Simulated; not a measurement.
Values are calculated unless marked as measured or tabulated.
Md4+, configuration [Rn] 5f11. Level of theory: Dirac Kohn-Sham, exchange-only LDA, spin-unpolarised, spherical densities, finite nucleus; open shells fill j = l - 1/2 first; Fermi nuclear charge, rms radius 5.89 fm (estimated from 0.836 A^(1/3) + 0.57 fm) (a radial shooting solver on a logarithmic mesh with Libxc functionals).

Radial electron density D(r) = 4 pi r^2 rho(r):

r (bohr)   D(r) (e/bohr)
0.0005753          19.56
0.0006697          23.74
0.0007735          28.40
0.0008933          33.83
0.001032           40.11
0.001201           47.76
0.001387           56.02
0.001602           65.31
0.00185            75.59
0.002154           87.43
0.002487           99.40
0.002872           111.8
0.003317           124.3
0.003862           137.0
0.00446            147.8
0.005151           156.7
0.005948           163.0
0.006925           166.3
0.007997           165.8
0.009236           162.2
0.01067            156.3
0.01242            149.5
0.01434            144.7
0.01656            143.9
0.01913            148.9
0.02227            160.5
0.02572            175.5
0.0297             190.0
0.0343             198.9
0.03993            198.0
0.04611            187.6
0.05326            173.3
0.06151            163.9
0.0716             167.0
0.08269            181.2
0.0955             195.7
0.1103             196.6
0.1284             176.9
0.1483             149.1
0.1713             131.2
0.1978             133.2
0.2302             146.1
0.2659             147.2
0.3071             126.7
0.3546             93.94
0.4129             66.05
0.4768             55.09
0.5507             53.46
0.636              51.20
0.7404             43.82
0.855              34.61
0.9875             26.46
1.14               20.11
1.328              14.57
1.533              9.894
1.771              5.944
2.045              3.064
2.381              1.251
2.749             0.4327
3.175             0.1179
3.667            0.02444
4.269           0.003315
4.93           0.0003471

D(r) has 4 maxima, at r = 0.00732, 0.0366, 0.103, 0.249 bohr, and minima at 0.0158, 0.0645, 0.181 bohr, inside which lie 2.13, 10.79, 30.34 electrons.

Cost: the run behind this took 0.18 s (wall time) on one thread (processor not recorded).
